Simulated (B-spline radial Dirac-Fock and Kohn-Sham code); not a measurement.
Method: relaxed Dirac-Fock hole states (ΔSCF) with Breit and QED corrections and a finite nucleus. Computed with an atomic code on a B-spline grid. Free neutral atoms.

Problem. Order these X-ray lines by photon energy, lowest first.
A. Br Lβ1
B. In Lα1
C. Th Mβ
D. Pu Mα1
E. Pa Mα2
F. Nb Lβ4

Solution. A (1528.0 eV), F (2322.2 eV), E (3075.6 eV), C (3148.2 eV), B (3287.8 eV), D (3353.2 eV).
